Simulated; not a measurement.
Nudged elastic band run: CH$_{6}$Al$_{2}$O

Input file:

```yaml
crystal:
  periodic: [false, false, false]
  atoms:
    - { symbol: Al, position_ang: [-1.030964, 1.534622, 0.204987] }
    - { symbol: C, position_ang: [0.666264, 0.467726, 0.056481] }
    - { symbol: O, position_ang: [-0.652955, -0.309542, -0.036155] }
    - { symbol: Al, position_ang: [0.383765, -1.762598, -0.22784] }
    - { symbol: H, position_ang: [-1.540532, 1.859632, 1.678189] }
    - { symbol: H, position_ang: [-1.557323, 2.221552, -1.131847] }
    - { symbol: H, position_ang: [1.220959, 0.466859, -0.902877] }
    - { symbol: H, position_ang: [1.232297, 0.224583, 0.977795] }
    - { symbol: H, position_ang: [0.67771, -2.19367, -1.725416] }
    - { symbol: H, position_ang: [0.68388, -2.560264, 1.109583] }
basis:
  gaussian: { orbitals: def2-SVPD }
hamiltonian:
  xc: pbe
  dispersion: d4
neb:
  order_check: false
  images: 7
  f_tol: 0.03
  max_iterations: 60
  initial_path: idpp
  final_atoms:
    - { symbol: Al, position_ang: [-0.77372553, 0.84530425, 0.54263991] }
    - { symbol: C, position_ang: [1.15267712, 0.74862674, -0.0737144] }
    - { symbol: O, position_ang: [1.27807758, -0.58967299, -0.5978127] }
    - { symbol: Al, position_ang: [-0.26598329, -1.41710977, -0.4261125] }
    - { symbol: H, position_ang: [-1.90818438, 1.74108059, 1.20986399] }
    - { symbol: H, position_ang: [-1.32187079, -0.06011951, -0.89109617] }
    - { symbol: H, position_ang: [1.40382023, 1.48485613, -0.86931128] }
    - { symbol: H, position_ang: [1.88799093, 0.89581488, 0.74810904] }
    - { symbol: H, position_ang: [-0.69423964, -0.81196281, 1.19273183] }
    - { symbol: H, position_ang: [-0.67546123, -2.88791751, -0.83239773] }
```

Run as:

```bash
$ dft run input.yaml --threads 2 --pin off --max-ram 3072MiB --backend cpu --events-out ev --progress --plain --runs-dir out
```

Output, in part (warnings, iteration lines):

```
NEB end point (image 0): max|allowed force component| = 1.141e-2 eV/Å (the criterion of neb.relax_end_points is 1.000e-2)
NEB end point (image 8): max|allowed force component| = 1.290e-2 eV/Å (the criterion of neb.relax_end_points is 1.000e-2)
NEB iter   1: max|band force component| = 3.399e0 eV/Å  barrier→ = 3.1689 eV  barrier← = 3.7520 eV  Δτ_max = 0.2000 Å  (271 SCF iters)
NEB iter   2: max|band force component| = 2.108e0 eV/Å  barrier→ = 2.0217 eV  barrier← = 2.6048 eV  Δτ_max = 0.1976 Å  (246 SCF iters)
NEB iter   3: max|band force component| = 6.612e-1 eV/Å  barrier→ = 1.0039 eV  barrier← = 1.5871 eV  Δτ_max = 0.2000 Å  (237 SCF iters)
NEB iter   4: max|band force component| = 5.823e-1 eV/Å  barrier→ = 0.7670 eV  barrier← = 1.3502 eV  Δτ_max = 0.2000 Å  (232 SCF iters)
NEB iter   5: max|band force component| = 4.758e-1 eV/Å  barrier→ = 0.6268 eV  barrier← = 1.2100 eV  CI = image 6  Δτ_max = 0.1986 Å  (226 SCF iters)
NEB iter   6: max|band force component| = 7.294e-1 eV/Å  barrier→ = 0.5194 eV  barrier← = 1.1026 eV  CI = image 6  Δτ_max = 0.0997 Å  (219 SCF iters)
NEB iter   7: max|band force component| = 3.321e-1 eV/Å  barrier→ = 0.4815 eV  barrier← = 1.0647 eV  CI = image 6  Δτ_max = 0.1989 Å  (204 SCF iters)
NEB iter   8: max|band force component| = 2.674e-1 eV/Å  barrier→ = 0.4194 eV  barrier← = 1.0026 eV  CI = image 6  Δτ_max = 0.1986 Å  (210 SCF iters)
NEB iter   9: max|band force component| = 3.576e-1 eV/Å  barrier→ = 0.3786 eV  barrier← = 0.9618 eV  CI = image 6  Δτ_max = 0.1014 Å  (209 SCF iters)
NEB iter  10: max|band force component| = 3.268e-1 eV/Å  barrier→ = 0.3620 eV  barrier← = 0.9452 eV  CI = image 6  Δτ_max = 0.1002 Å  (214 SCF iters)
NEB iter  11: max|band force component| = 2.231e-1 eV/Å  barrier→ = 0.3505 eV  barrier← = 0.9336 eV  CI = image 6  Δτ_max = 0.1000 Å  (205 SCF iters)
NEB iter  12: max|band force component| = 1.990e-1 eV/Å  barrier→ = 0.3428 eV  barrier← = 0.9260 eV  CI = image 6  Δτ_max = 0.0999 Å  (212 SCF iters)
NEB iter  13: max|band force component| = 1.500e-1 eV/Å  barrier→ = 0.3391 eV  barrier← = 0.9222 eV  CI = image 6  Δτ_max = 0.1000 Å  (204 SCF iters)
NEB iter  14: max|band force component| = 1.787e-1 eV/Å  barrier→ = 0.3359 eV  barrier← = 0.9191 eV  CI = image 6  Δτ_max = 0.0500 Å  (204 SCF iters)
NEB iter  15: max|band force component| = 1.528e-1 eV/Å  barrier→ = 0.3346 eV  barrier← = 0.9178 eV  CI = image 6  Δτ_max = 0.0501 Å  (208 SCF iters)
NEB iter  16: max|band force component| = 1.190e-1 eV/Å  barrier→ = 0.3327 eV  barrier← = 0.9158 eV  CI = image 6  Δτ_max = 0.0501 Å  (200 SCF iters)
NEB iter  17: max|band force component| = 1.191e-1 eV/Å  barrier→ = 0.3306 eV  barrier← = 0.9138 eV  CI = image 6  Δτ_max = 0.1001 Å  (207 SCF iters)
NEB iter  18: max|band force component| = 2.717e-1 eV/Å  barrier→ = 0.3277 eV  barrier← = 0.9109 eV  CI = image 6  Δτ_max = 0.0501 Å  (210 SCF iters)
NEB iter  19: max|band force component| = 1.484e-1 eV/Å  barrier→ = 0.3247 eV  barrier← = 0.9078 eV  CI = image 6  Δτ_max = 0.0500 Å  (206 SCF iters)
NEB iter  20: max|band force component| = 1.272e-1 eV/Å  barrier→ = 0.3225 eV  barrier← = 0.9057 eV  CI = image 6  Δτ_max = 0.0500 Å  (210 SCF iters)
NEB iter  21: max|band force component| = 9.351e-2 eV/Å  barrier→ = 0.3203 eV  barrier← = 0.9035 eV  CI = image 6  Δτ_max = 0.0501 Å  (209 SCF iters)
NEB iter  22: max|band force component| = 6.978e-2 eV/Å  barrier→ = 0.3182 eV  barrier← = 0.9014 eV  CI = image 6  Δτ_max = 0.1000 Å  (209 SCF iters)
NEB iter  23: max|band force component| = 1.130e-1 eV/Å  barrier→ = 0.3137 eV  barrier← = 0.8969 eV  CI = image 6  Δτ_max = 0.0500 Å  (205 SCF iters)
NEB iter  24: max|band force component| = 1.280e-1 eV/Å  barrier→ = 0.3121 eV  barrier← = 0.8952 eV  CI = image 6  Δτ_max = 0.0250 Å  (208 SCF iters)
NEB iter  25: max|band force component| = 2.115e-1 eV/Å  barrier→ = 0.3111 eV  barrier← = 0.8943 eV  CI = image 6  Δτ_max = 0.0250 Å  (210 SCF iters)
NEB iter  26: max|band force component| = 1.792e-1 eV/Å  barrier→ = 0.3101 eV  barrier← = 0.8933 eV  CI = image 6  Δτ_max = 0.0500 Å  (212 SCF iters)
NEB iter  27: max|band force component| = 2.280e-1 eV/Å  barrier→ = 0.3077 eV  barrier← = 0.8909 eV  CI = image 6  Δτ_max = 0.1000 Å  (200 SCF iters)
NEB iter  28: max|band force component| = 2.976e-1 eV/Å  barrier→ = 0.3029 eV  barrier← = 0.8861 eV  CI = image 6  Δτ_max = 0.1994 Å  (208 SCF iters)
NEB iter  29: max|band force component| = 4.899e-1 eV/Å  barrier→ = 0.2980 eV  barrier← = 0.8811 eV  CI = image 6  Δτ_max = 0.1994 Å  (210 SCF iters)
NEB iter  30: max|band force component| = 4.696e-1 eV/Å  barrier→ = 0.2946 eV  barrier← = 0.8777 eV  CI = image 6  Δτ_max = 0.1986 Å  (204 SCF iters)
NEB iter  31: max|band force component| = 3.629e-1 eV/Å  barrier→ = 0.2927 eV  barrier← = 0.8759 eV  CI = image 6  Δτ_max = 0.1979 Å  (222 SCF iters)
NEB iter  32: max|band force component| = 4.317e-1 eV/Å  barrier→ = 0.2917 eV  barrier← = 0.8748 eV  CI = image 6  Δτ_max = 0.0997 Å  (215 SCF iters)
NEB iter  33: max|band force component| = 2.928e-1 eV/Å  barrier→ = 0.2930 eV  barrier← = 0.8762 eV  CI = image 6  Δτ_max = 0.0998 Å  (207 SCF iters)
NEB iter  34: max|band force component| = 2.642e-1 eV/Å  barrier→ = 0.2979 eV  barrier← = 0.8811 eV  CI = image 6  Δτ_max = 0.0998 Å  (209 SCF iters)
NEB iter  35: max|band force component| = 2.489e-1 eV/Å  barrier→ = 0.3024 eV  barrier← = 0.8855 eV  CI = image 6  Δτ_max = 0.1000 Å  (209 SCF iters)
NEB iter  36: max|band force component| = 1.668e-1 eV/Å  barrier→ = 0.3049 eV  barrier← = 0.8881 eV  CI = image 6  Δτ_max = 0.1000 Å  (206 SCF iters)
NEB iter  37: max|band force component| = 1.655e-1 eV/Å  barrier→ = 0.3117 eV  barrier← = 0.8948 eV  CI = image 6  Δτ_max = 0.1001 Å  (201 SCF iters)
NEB iter  38: max|band force component| = 1.644e-1 eV/Å  barrier→ = 0.3138 eV  barrier← = 0.8969 eV  CI = image 6  Δτ_max = 0.1001 Å  (204 SCF iters)
NEB iter  39: max|band force component| = 2.163e-1 eV/Å  barrier→ = 0.3134 eV  barrier← = 0.8966 eV  CI = image 6  Δτ_max = 0.0500 Å  (205 SCF iters)
NEB iter  40: max|band force component| = 2.003e-1 eV/Å  barrier→ = 0.3123 eV  barrier← = 0.8955 eV  CI = image 6  Δτ_max = 0.0500 Å  (209 SCF iters)
NEB iter  41: max|band force component| = 2.122e-1 eV/Å  barrier→ = 0.3128 eV  barrier← = 0.8960 eV  CI = image 6  Δτ_max = 0.0500 Å  (206 SCF iters)
NEB iter  42: max|band force component| = 1.949e-1 eV/Å  barrier→ = 0.3121 eV  barrier← = 0.8953 eV  CI = image 6  Δτ_max = 0.1000 Å  (209 SCF iters)
NEB iter  43: max|band force component| = 1.870e-1 eV/Å  barrier→ = 0.3131 eV  barrier← = 0.8962 eV  CI = image 6  Δτ_max = 0.0999 Å  (203 SCF iters)
NEB iter  44: max|band force component| = 1.723e-1 eV/Å  barrier→ = 0.3132 eV  barrier← = 0.8964 eV  CI = image 6  Δτ_max = 0.1000 Å  (202 SCF iters)
NEB iter  45: max|band force component| = 2.467e-1 eV/Å  barrier→ = 0.3132 eV  barrier← = 0.8963 eV  CI = image 6  Δτ_max = 0.0500 Å  (209 SCF iters)
NEB iter  46: max|band force component| = 2.173e-1 eV/Å  barrier→ = 0.3119 eV  barrier← = 0.8951 eV  CI = image 6  Δτ_max = 0.0501 Å  (209 SCF iters)
NEB iter  47: max|band force component| = 1.710e-1 eV/Å  barrier→ = 0.3111 eV  barrier← = 0.8943 eV  CI = image 6  Δτ_max = 0.0500 Å  (197 SCF iters)
NEB iter  48: max|band force component| = 1.305e-1 eV/Å  barrier→ = 0.3085 eV  barrier← = 0.8917 eV  CI = image 6  Δτ_max = 0.0501 Å  (203 SCF iters)
NEB iter  49: max|band force component| = 1.376e-1 eV/Å  barrier→ = 0.3077 eV  barrier← = 0.8909 eV  CI = image 6  Δτ_max = 0.0500 Å  (207 SCF iters)
NEB iter  50: max|band force component| = 1.404e-1 eV/Å  barrier→ = 0.3065 eV  barrier← = 0.8897 eV  CI = image 6  Δτ_max = 0.0500 Å  (208 SCF iters)
NEB iter  51: max|band force component| = 1.523e-1 eV/Å  barrier→ = 0.3049 eV  barrier← = 0.8881 eV  CI = image 6  Δτ_max = 0.0501 Å  (209 SCF iters)
NEB iter  52: max|band force component| = 1.620e-1 eV/Å  barrier→ = 0.3025 eV  barrier← = 0.8857 eV  CI = image 6  Δτ_max = 0.0501 Å  (206 SCF iters)
NEB iter  53: max|band force component| = 1.976e-1 eV/Å  barrier→ = 0.3013 eV  barrier← = 0.8844 eV  CI = image 6  Δτ_max = 0.0250 Å  (206 SCF iters)
NEB iter  54: max|band force component| = 1.705e-1 eV/Å  barrier→ = 0.3000 eV  barrier← = 0.8832 eV  CI = image 6  Δτ_max = 0.0501 Å  (211 SCF iters)
NEB iter  55: max|band force component| = 1.854e-1 eV/Å  barrier→ = 0.2980 eV  barrier← = 0.8812 eV  CI = image 6  Δτ_max = 0.0501 Å  (207 SCF iters)
NEB iter  56: max|band force component| = 2.090e-1 eV/Å  barrier→ = 0.2969 eV  barrier← = 0.8801 eV  CI = image 6  Δτ_max = 0.0501 Å  (199 SCF iters)
NEB iter  57: max|band force component| = 2.281e-1 eV/Å  barrier→ = 0.2953 eV  barrier← = 0.8784 eV  CI = image 6  Δτ_max = 0.1004 Å  (205 SCF iters)
NEB iter  58: max|band force component| = 2.276e-1 eV/Å  barrier→ = 0.2917 eV  barrier← = 0.8749 eV  CI = image 6  Δτ_max = 0.2000 Å  (204 SCF iters)
NEB iter  59: max|band force component| = 1.558e-1 eV/Å  barrier→ = 0.2890 eV  barrier← = 0.8721 eV  CI = image 6  Δτ_max = 0.2000 Å  (212 SCF iters)
NEB iter  60: max|band force component| = 3.902e-1 eV/Å  barrier→ = 0.2926 eV  barrier← = 0.8758 eV  CI = image 6  Δτ_max = 0.1000 Å  (208 SCF iters)
Error: NEB band did not converge after 60 iterations: max|band force component| = 3.90e-1 eV/Å (threshold 3.0e-2); raise `neb.max_iterations` in a new run, which can start from the last band evaluated (`neb.initial_path`, with `crystal.atoms` and `neb.final_atoms` set to its first and last images), …
```

It did not converge within its limit. The band didn't meet its force threshold, so its energies are provisional: the largest band force was still 0.39 eV/Å, and over the last iterations the top stayed at 0.29 eV. Neighbouring images lie up to 3.9 Å apart, so the band is torn or far too coarse. Inner images lie below an end point, which means an intermediate or an end that isn't the lowest structure nearby. The orbitals stay closed-shell, which can raise the energy where a bond breaks towards radicals; this wasn't checked here.

Final band (atoms are numbered from 1 in the order of the input):

```tsv
image	path coordinate (Å)	energy (kcal/mol)	Al1–O3 (Å)	Al1–Al4 (Å)	dihedral Al1–C2–O3–Al4 (°)
0	0.00	0.0	1.90	3.61	-180
1	1.25	1.0	1.92	3.56	-152
2	2.49	0.8	1.96	3.70	-168
3	3.74	-0.9	1.98	3.70	179
4	4.98	3.5	2.19	3.90	158
5	6.25	6.6	2.79	4.42	146
6	7.55	6.7	2.82	4.52	162
7	11.37	1.7	2.01	3.25	-111
8	15.22	-13.4	2.75	2.51	0
```

Run time: 20 min on 2 threads of Arm Neoverse V1 (shared host), peak memory 0.18 GiB.
